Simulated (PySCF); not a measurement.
**Which setting was changed?**

PySCF (NMR shieldings with GIAOs, density fitting), isolated neutral molecules in closed-shell states, PBE0-D3(BJ)/def2-TZVP geometries kept fixed through all settings. Starting from B97-2/pcSseg-2, one thing was changed at a time: the functional to PBE0, the functional to wB97X-D, the functional to KT3.

Changes against B97-2/pcSseg-2 in 6 molecules:

| molecule | changed to | HOMO energy (eV) | mean 13C shielding (ppm) | mean 1H shielding (ppm) |
| --- | --- | --- | --- | --- |
| C=CSC | PBE0 | -0.23 | -1.0 | -0.14 |
| C=CSC | wB97X-D | -2.02 | -2.1 | -0.02 |
| C=CSC | KT3 | +0.78 | +3.7 | +0.04 |
| Clc1cccs1 | PBE0 | -0.25 | -2.1 | -0.16 |
| Clc1cccs1 | wB97X-D | -2.02 | -4.2 | -0.06 |
| Clc1cccs1 | KT3 | +0.80 | +7.0 | +0.12 |
| FC(F)(F)C(Cl)Cl | PBE0 | -0.26 | +0.2 | -0.09 |
| FC(F)(F)C(Cl)Cl | wB97X-D | -2.15 | +0.6 | +0.20 |
| FC(F)(F)C(Cl)Cl | KT3 | +1.05 | -2.7 | -0.30 |
| Clc1ccsc1 | PBE0 | -0.25 | -2.1 | -0.16 |
| Clc1ccsc1 | wB97X-D | -2.01 | -4.4 | -0.10 |
| Clc1ccsc1 | KT3 | +0.80 | +7.4 | +0.16 |
| CC(F)(F)F | PBE0 | -0.31 | 0.0 | -0.11 |
| CC(F)(F)F | wB97X-D | -2.24 | -0.3 | -0.02 |
| CC(F)(F)F | KT3 | +1.31 | -1.4 | +0.01 |
| FCC(F)F | PBE0 | -0.29 | -0.4 | -0.11 |
| FCC(F)F | wB97X-D | -2.23 | -0.1 | +0.01 |
| FCC(F)F | KT3 | +1.28 | -2.2 | -0.07 |

For `C[C@H]1CS1` the B97-2/pcSseg-2 run gave HOMO energy -6.26 eV, mean 13C shielding 156.1 ppm, mean 1H shielding 29.75 ppm. The changed runs lost their labels:

```json
{"run": "A", "HOMO energy (eV)": "-6.51", "mean 13C shielding (ppm)": "156.9", "mean 1H shielding (ppm)": "29.64"}
{"run": "B", "HOMO energy (eV)": "-5.37", "mean 13C shielding (ppm)": "153.8", "mean 1H shielding (ppm)": "29.68"}
{"run": "C", "HOMO energy (eV)": "-8.37", "mean 13C shielding (ppm)": "157.4", "mean 1H shielding (ppm)": "29.79"}
```

Task: Which run belongs to which change?

Result: A: PBE0; B: KT3; C: wB97X-D.

```csv
run,"change of HOMO energy (eV), here / mean of the others","change of mean 13C shielding (ppm), here / mean of the others","change of mean 1H shielding (ppm), here / mean of the others",next best match
A,-0.25 / -0.27,+0.8 / -0.9,-0.11 / -0.13,KT3
B,+0.89 / +1.00,-2.3 / +2.0,-0.07 / -0.01,PBE0
C,-2.11 / -2.11,+1.3 / -1.7,+0.04 / 0.00,PBE0
```

Each run is given to the change whose mean effect on the other molecules lies nearest, every quantity measured in units of its scatter between molecules.

Task: Would one quantity have been enough? Give each run to the change with the nearest mean effect on that quantity alone.

Result: HOMO energy: 3 of 3 runs rightly; mean 1H shielding: 2 of 3 runs rightly; mean 13C shielding: 0 of 3 runs rightly.

Only sets that this rule tells apart clearly are shown.

Wall-clock times with 8 to 10 atoms in the input: B97-2/pcSseg-2 NMR shielding (7 runs), 8.1 to 54 s each; PBE0/pcSseg-2 NMR shielding (7 runs), 11 to 64 s each; wB97X-D/pcSseg-2 NMR shielding (7 runs), 11 to 71 s each; KT3/pcSseg-2 NMR shielding (7 runs), 13 to 73 s each. They ran on one thread of various AMD EPYC, Arm Neoverse and Intel Xeon processors. The times give a sense of scale, and aren't a controlled comparison. The hosts were shared with other jobs, which can slow a run.
